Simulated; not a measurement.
Values are calculated unless marked as measured or tabulated.
Eu27+, configuration [Kr]. Level of theory: Dirac Kohn-Sham, PW91, spin-unpolarised, spherical densities, point nucleus (a radial shooting solver on a logarithmic mesh with Libxc functionals).

Normalised radial functions P(r) = r R(r) (large component), r in bohr:

r            4s1/2    4p1/2
0.0008982   0.1041   0.0076
0.001298    0.1404   0.0115
0.001875    0.1868   0.0180
0.002709    0.2440   0.0289
0.003883    0.3081   0.0467
0.00561     0.3743   0.0775
0.008106    0.4239   0.1291
0.01171     0.4248   0.2121
0.01679     0.3340   0.3329
0.02426     0.1033   0.4924
0.03505    -0.2600   0.6433
0.05063    -0.6135   0.6663
0.07258    -0.6448   0.3925
0.1049     -0.0773  -0.2583
0.1515      0.7966  -0.9163
0.2189      0.8869  -0.7604
0.3138     -0.3579   0.4633
0.4533     -1.6081   1.5849
0.655      -1.2724   1.2709
0.9464     -0.3452   0.3719
1.356      -0.0278   0.0340

4s1/2: eigenvalue -1128.0 eV, 3 radial nodes at r = 0.0272, 0.108, 0.289 bohr, <r> = 0.516 bohr, 90 % of the charge inside 0.731 bohr. 4p1/2: eigenvalue -1057.3 eV, 2 radial nodes at r = 0.0923, 0.280 bohr, <r> = 0.518 bohr, 90 % of the charge inside 0.740 bohr.

Timing: the run behind this took 0.15 s of wall time on one thread (processor not recorded).
